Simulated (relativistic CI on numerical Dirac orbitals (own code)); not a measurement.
**Sensitivity of the levels of Ra LI to α and to the nuclear radius**

These numbers are calculated, not measured: Dirac-Coulomb-Breit CI, KLI orbitals optimised for each configuration, derivatives by finite differences, unscaled Slater integrals, QED left out (own radial code, finite nucleus).

Configuration list (outside the closed core [Ar] 3d10): 4s²4p⁶4d², 4s²4p⁶4d4f, 4s²4p⁵4d³, 4s4p⁶4d²4f, 4s²4p⁶4f5s, 4s²4p⁶4f², 4s4p⁶4f³, 4p⁶4d⁴, 4p⁵4d⁵. Double excitations out of closed p, d and f shells are left out; levels of such configurations are missing from the list, as are those of other unlisted configurations, and high levels can miss mixing partners.

With x = (α/α₀)² − 1 an excitation energy changes as ω = ω₀ + qx; K = 2q/ω₀ is the relative enhancement. Terms are leading LS components, so labels can repeat. The field-shift factor is F = δν/δ⟨r²⟩ for the transition from the lowest level.

Lowest level 4s²4p⁶4d² ³F2.

```
         Level  ω₀ (cm⁻¹)  q (cm⁻¹)      K  F (GHz/fm²)
 4s²4p⁶4d² ³P0      90667      7403  0.163        0.861
 4s²4p⁶4d² ³F3     367524    392500   2.14         22.6
 4s²4p⁶4d² ³P2     409047    392000   1.92         23.2
 4s²4p⁶4d² ³P1     424982    394500   1.86         23.5
 4s²4p⁶4d² ¹G4     427221    395000   1.85         23.5
 4s²4p⁶4d² ³F4     769349    783000   2.04         45.5
 4s²4p⁶4d² ¹D2     800928    787100   1.97         46.2
 4s²4p⁶4d² ¹S0     892859    784000   1.76         45.9
4s²4p⁵4d³ ³D°2    1683544    118000   0.14         30.4
4s²4p⁵4d³ ⁵D°1    1707839    132200  0.155         32.6
4s²4p⁵4d³ ⁵D°0    1722485    118300  0.137         33.6
4s²4p⁵4d³ ³F°3    1736061    116100  0.134         29.3
4s²4p⁵4d³ ⁵F°3    2005113    502700  0.501         51.3
```

At this charge energies of transitions that change n are usually good to better than 1 %, and those within a shell (Δn = 0) to a few per cent.
